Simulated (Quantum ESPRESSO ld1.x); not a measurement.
Input (ld1.x (Quantum ESPRESSO 7.5)):

```
 &input
    zed=89.0,
    iswitch=1,
    rel=1,
    lsd=1,
    dft='PW',
    config='[Rn] 7s0.5 7p0.5',
    prefix='ld1',
    max_out_wfc=37,
    file_charge='ld1.rho',
 /
```

Command: `OMP_NUM_THREADS=1 ld1.x < ld1.in > ld1.out`

Standard output:

```
     Program LD1 v.7.5 starts

     --------------------------- All-electron run ----------------------------

     scalar relativistic calculation

     atomic number is 89.00
     dft =PW   lsd =1 sic =0 latt =0  beta=0.20 tr2=1.0E-14
     Exchange-correlation= PW
                           (   1   4   0   0   0   0   0)
     mesh =2137 r(mesh) =  99.42103 a.u. xmin = -8.00 dx = 0.00800
     1 Ry =  13.60569312 eV, c = 137.03599908

     n l     nl                  e(Ry)          e(Ha)          e(eV)
     1 0     1S 1( 1.00)     -7868.6896     -3934.3448   -107058.9758
     2 0     2S 1( 1.00)     -1453.6075      -726.8038    -19777.3377
     2 1     2P 1( 3.00)     -1220.7428      -610.3714    -16609.0520
     3 0     3S 1( 1.00)      -363.2816      -181.6408     -4942.6984
     3 1     3P 1( 3.00)      -298.1087      -149.0544     -4055.9756
     4 0     4S 1( 1.00)       -91.0261       -45.5130     -1238.4726
     4 1     4P 1( 3.00)       -69.7157       -34.8579      -948.5307
     3 2     3D 1( 5.00)      -238.7320      -119.3660     -3248.1142
     5 0     5S 1( 1.00)       -20.4166       -10.2083      -277.7823
     5 1     5P 1( 3.00)       -13.9648        -6.9824      -190.0013
     4 2     4D 1( 5.00)       -47.3287       -23.6644      -643.9403
     6 0     6S 1( 1.00)        -4.0803        -2.0401       -55.5147
     5 2     5D 1( 5.00)        -6.9862        -3.4931       -95.0520
     4 3     4F 1( 7.00)       -23.2258       -11.6129      -316.0031
     6 1     6P 1( 3.00)        -2.5461        -1.2731       -34.6416
     7 0     7S 1( 0.50)        -1.1454        -0.5727       -15.5834
     7 1     7P 1( 0.50)        -0.8091        -0.4046       -11.0089
     1 0     1S 2( 1.00)     -7868.6889     -3934.3445   -107058.9671
     2 0     2S 2( 1.00)     -1453.6072      -726.8036    -19777.3328
     2 1     2P 2( 3.00)     -1220.7424      -610.3712    -16609.0468
     3 0     3S 2( 1.00)      -363.2813      -181.6406     -4942.6933
     3 1     3P 2( 3.00)      -298.1083      -149.0542     -4055.9704
     4 0     4S 2( 1.00)       -91.0255       -45.5127     -1238.4649
     4 1     4P 2( 3.00)       -69.7151       -34.8576      -948.5224
     3 2     3D 2( 5.00)      -238.7316      -119.3658     -3248.1092
     5 0     5S 2( 1.00)       -20.4153       -10.2076      -277.7640
     5 1     5P 2( 3.00)       -13.9632        -6.9816      -189.9795
     4 2     4D 2( 5.00)       -47.3281       -23.6640      -643.9313
     6 0     6S 2( 1.00)        -4.0751        -2.0376       -55.4446
     5 2     5D 2( 5.00)        -6.9839        -3.4919       -95.0202
     4 3     4F 2( 7.00)       -23.2251       -11.6126      -315.9938
     6 1     6P 2( 3.00)        -2.5370        -1.2685       -34.5173
     7 0     7S 2( 0.00)        -1.0974        -0.5487       -14.9302
     7 1     7P 2( 0.00)        -0.7609        -0.3804       -10.3520

     final scf error:  4.7E-15 reached in  24 iterations

     Etot =  -51380.184524 Ry,  -25690.092262 Ha, -699063.023231 eV
     Total magnetization:    1.00 Bohr mag.

     Ekin =   59685.027242 Ry,   29842.513621 Ha,  812056.164691 eV
     Encl = -129376.386941 Ry,  -64688.193471 Ha,-1760255.418086 eV
     Eh   =   19173.964863 Ry,    9586.982431 Ha,  260875.081870 eV
     Exc  =    -862.789687 Ry,    -431.394843 Ha,  -11738.851706 eV

     normalization and overlap integrals

     s(1S/1S) =  1.000000  <r> =   0.0143  <r2> =    0.0003  r(max) =   0.0086
     s(1S/2S) = -0.049862
     s(1S/3S) = -0.021831
     s(1S/4S) = -0.011033
     s(1S/5S) = -0.005436
     s(1S/6S) = -0.002403
     s(1S/7S) = -0.001006
     s(2S/2S) =  1.000000  <r> =   0.0602  <r2> =    0.0043  r(max) =   0.0510
     s(2S/3S) = -0.014297
     s(2S/4S) = -0.006872
     s(2S/5S) = -0.003346
     s(2S/6S) = -0.001476
     s(2S/7S) = -0.000617
     s(2P/2P) =  1.000000  <r> =   0.0556  <r2> =    0.0038  r(max) =   0.0431
     s(2P/3P) = -0.010875
     s(2P/4P) = -0.004975
     s(2P/5P) = -0.002307
     s(2P/6P) = -0.000923
     s(2P/7P) = -0.000389
     s(3S/3S) =  1.000000  <r> =   0.1553  <r2> =    0.0276  r(max) =   0.1430
     s(3S/4S) = -0.005085
     s(3S/5S) = -0.002382
     s(3S/6S) = -0.001042
     s(3S/7S) = -0.000435
     s(3P/3P) =  1.000000  <r> =   0.1588  <r2> =    0.0293  r(max) =   0.1453
     s(3P/4P) = -0.004198
     s(3P/5P) = -0.001872
     s(3P/6P) = -0.000743
     s(3P/7P) = -0.000313
     s(4S/4S) =  1.000000  <r> =   0.3378  <r2> =    0.1288  r(max) =   0.3209
     s(4S/5S) = -0.001728
     s(4S/6S) = -0.000737
     s(4S/7S) = -0.000307
     s(4P/4P) =  1.000000  <r> =   0.3628  <r2> =    0.1494  r(max) =   0.3421
     s(4P/5P) = -0.001387
     s(4P/6P) = -0.000538
     s(4P/7P) = -0.000226
     s(3D/3D) =  1.000000  <r> =   0.1443  <r2> =    0.0243  r(max) =   0.1190
     s(3D/4D) = -0.003086
     s(3D/5D) = -0.001199
     s(5S/5S) =  1.000000  <r> =   0.7134  <r2> =    0.5690  r(max) =   0.6753
     s(5S/6S) = -0.000477
     s(5S/7S) = -0.000195
     s(5P/5P) =  1.000000  <r> =   0.8045  <r2> =    0.7266  r(max) =   0.7493
     s(5P/6P) = -0.000339
     s(5P/7P) = -0.000141
     s(4D/4D) =  1.000000  <r> =   0.3775  <r2> =    0.1641  r(max) =   0.3449
     s(4D/5D) = -0.000987
     s(6S/6S) =  1.000000  <r> =   1.5891  <r2> =    2.8182  r(max) =   1.4555
     s(6S/7S) = -0.000107
     s(5D/5D) =  1.000000  <r> =   0.9607  <r2> =    1.0497  r(max) =   0.8584
     s(4F/4F) =  1.000000  <r> =   0.3788  <r2> =    0.1688  r(max) =   0.3010
     s(6P/6P) =  1.000000  <r> =   1.9413  <r2> =    4.2272  r(max) =   1.7356
     s(6P/7P) = -0.000071
     s(7S/7S) =  1.000000  <r> =   3.6693  <r2> =   14.9410  r(max) =   3.3986
     s(7P/7P) =  1.000000  <r> =   4.5433  <r2> =   22.8955  r(max) =   4.2519
     s(1S/1S) =  1.000000  <r> =   0.0143  <r2> =    0.0003  r(max) =   0.0086
     s(1S/2S) = -0.049862
     s(1S/3S) = -0.021831
     s(1S/4S) = -0.011033
     s(1S/5S) = -0.005436
     s(1S/6S) = -0.002404
     s(1S/7S) = -0.001020
     s(2S/2S) =  1.000000  <r> =   0.0602  <r2> =    0.0043  r(max) =   0.0510
     s(2S/3S) = -0.014297
     s(2S/4S) = -0.006872
     s(2S/5S) = -0.003346
     s(2S/6S) = -0.001476
     s(2S/7S) = -0.000626
     s(2P/2P) =  1.000000  <r> =   0.0556  <r2> =    0.0038  r(max) =   0.0431
     s(2P/3P) = -0.010875
     s(2P/4P) = -0.004975
     s(2P/5P) = -0.002307
     s(2P/6P) = -0.000926
     s(2P/7P) = -0.000382
     s(3S/3S) =  1.000000  <r> =   0.1553  <r2> =    0.0276  r(max) =   0.1430
     s(3S/4S) = -0.005085
     s(3S/5S) = -0.002382
     s(3S/6S) = -0.001042
     s(3S/7S) = -0.000441
     s(3P/3P) =  1.000000  <r> =   0.1588  <r2> =    0.0293  r(max) =   0.1453
     s(3P/4P) = -0.004198
     s(3P/5P) = -0.001872
     s(3P/6P) = -0.000746
     s(3P/7P) = -0.000308
     s(4S/4S) =  1.000000  <r> =   0.3378  <r2> =    0.1288  r(max) =   0.3209
     s(4S/5S) = -0.001728
     s(4S/6S) = -0.000738
     s(4S/7S) = -0.000311
     s(4P/4P) =  1.000000  <r> =   0.3628  <r2> =    0.1494  r(max) =   0.3421
     s(4P/5P) = -0.001387
     s(4P/6P) = -0.000540
     s(4P/7P) = -0.000222
     s(3D/3D) =  1.000000  <r> =   0.1443  <r2> =    0.0243  r(max) =   0.1190
     s(3D/4D) = -0.003086
     s(3D/5D) = -0.001199
     s(5S/5S) =  1.000000  <r> =   0.7134  <r2> =    0.5690  r(max) =   0.6753
     s(5S/6S) = -0.000477
     s(5S/7S) = -0.000198
     s(5P/5P) =  1.000000  <r> =   0.8044  <r2> =    0.7265  r(max) =   0.7493
     s(5P/6P) = -0.000341
     s(5P/7P) = -0.000138
     s(4D/4D) =  1.000000  <r> =   0.3775  <r2> =    0.1641  r(max) =   0.3449
     s(4D/5D) = -0.000987
     s(6S/6S) =  1.000000  <r> =   1.5878  <r2> =    2.8127  r(max) =   1.4555
     s(6S/7S) = -0.000108
     s(5D/5D) =  1.000000  <r> =   0.9606  <r2> =    1.0494  r(max) =   0.8584
     s(4F/4F) =  1.000000  <r> =   0.3788  <r2> =    0.1688  r(max) =   0.3010
     s(6P/6P) =  1.000000  <r> =   1.9339  <r2> =    4.1908  r(max) =   1.7356
     s(6P/7P) = -0.000070
     s(7S/7S) =  1.000000  <r> =   3.6550  <r2> =   14.8638  r(max) =   3.3447
     s(7P/7P) =  1.000000  <r> =   4.6073  <r2> =   23.6004  r(max) =   4.2519

     ------------------------ End of All-electron run ------------------------
```

Run on one thread of a shared host, so times are rough (Intel(R) Xeon(R) Processor @ 2.60GHz): 0.66 s of CPU time, 1.6 s wall, 24 iterations on 2137 mesh points.
